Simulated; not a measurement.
**Ligand exchange: GeH3Br + NaNH2 → GeH3(NH2) + NaBr**

Species: GeH3Br `[GeH3][Br]`, singlet; NaNH2 `[NH2][Na]`, singlet; GeH3(NH2), singlet; NaBr, singlet. The partners trade Br for NH2: Ge–Br and Na–NH2 bonds give way to Ge–NH2 and Na–Br.

Shapes, held fixed at every level: PBE0-D4/def2-TZVP. Programs: an electronic-structure code. The zero-point and thermal change to 298 K, harmonic and unscaled (PBE0-D4/def2-TZVP), is +7.1 kJ/mol.

```tsv
level	kind	ΔH(298 K) (kJ/mol)	less CCSD(T)/def2-TZVPP	core time (sum over the molecules)
HF/def2-TZVPP	Hartree–Fock	-188.2	-30.1	–
B3LYP-D4/def2-TZVPP	global hybrid	-151.7	+6.4	12 s
PBE0-D4/def2-TZVPP	global hybrid	-156.6	+1.5	9 s
r2SCAN0-D4/def2-TZVPP	global hybrid	-165.0	-6.9	16 s
wB97M-V/def2-TZVPP	range-separated hybrid	-156.2	+1.9	37 s
MP2/def2-TZVPP	perturbation theory	-155.9	+2.2	–
CCSD(T)/def2-TZVPP	coupled cluster or CI	-158.1	0.0	85 s
```

The highest level, CCSD(T)/def2-TZVPP, gives ΔH(298 K) = -158.1 kJ/mol; the levels span -188.2 to -151.7. The column of differences is taken from that level and isn't an error. No measured value is set beside it here. Relativity is left out for Br, Ge unless named. Correlated rows may include outer-core shells of Br, Ge, Na, which these sets cover unevenly. Core time is wall time times threads, on shared x86 and Arm servers, and rough.

Cost: 24 timed runs behind this (inputs of 2 to 7 atoms) took 0.55 to 38 s of wall time each (median 2.1 s), on 2 to 4 threads of AMD EPYC 7R13 or Arm Neoverse V2 (where recorded). Some hosts were shared with other jobs. The program was a development build.
